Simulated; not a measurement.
Reactions of `[OH][GeH2][Br]`.

Isolated molecules relaxed with PBE0-D4/def2-TZVP; ΔE leaves out vibrations. CCSD(T)/CBS adds triple-zeta CCSD(T) − MP2 to the extrapolated MP2 energy (def2 sets, frozen cores). This one scheme is used for every species, atoms too. DFT in def2-TZVPP. Open shells (•) are unrestricted, without spin–orbit coupling. Spin–orbit coupling would lower the free atoms: clearly for Br. For Br, Ge outer-core shells are correlated without core-valence functions, so the limit isn't a true one: a few kJ/mol of doubt a bond, and 10 to 20 or more in all where bonds break to atoms. Scalar relativity is left out up to krypton. Each species was taken in one conformer, which may not be the lowest.

```tsv
reaction	r2SCAN-D4 (kJ/mol)	ωB97X-V (kJ/mol)	PBE-D4 (kJ/mol)	CCSD/CBS(def2) (kJ/mol)	CCSD(T)/CBS(def2) (kJ/mol)
`[OH][GeH2][Br]` + `O[SiH3]` → `[OH][GeH2][O][SiH3]` + HBr	36	31	40	31	30
`[OH][GeH2][Br]` + `N[SiH](O)F` → `[OH][GeH2][NH][SiH](O)F` + HBr	59	55	58	54	51
`[OH][GeH2][Br]` + HCl → `[Cl][GeH2][Br]` + H₂O	-38	-37	-41	-41	-40
`[OH][GeH2][Br]` + HBr → `[Br][GeH2][Br]` + H₂O	-46	-44	-49	-50	-49
`[OH][GeH2][Br]` + `NCF` → `[OH][GeH2][NH]CF` + HBr	75	70	75	69	67
`[OH][GeH2][Br]` + CH₃OH → `C[O][GeH2][OH]` + HBr	55	52	58	53	51
`[OH][GeH2][Br]` → HBr + `[OH][GeH]`	202	199	180	189	189
`[OH][GeH2][Br]` → Br• + `[OH][GeH2]`•	375	380	375	384	393
```

Largest T1 diagnostic: 0.016, for `[OH][GeH]`.

Wall-clock times of runs on species here (2 to 12 atoms): PBE-D4/def2-TZVPP single point (16 runs), 0.25 to 4.3 s each on 2 to 4 threads, plus one NVIDIA H100 GPU for one of the runs; PBE0-D4/def2-TZVP vibrational analysis (14 runs), 0.8 s to 3.1 min each on 2 to 4 threads. They ran on various AMD EPYC and Arm Neoverse processors (where recorded). Some hosts and some GPUs were shared with other jobs. The program was a development build.
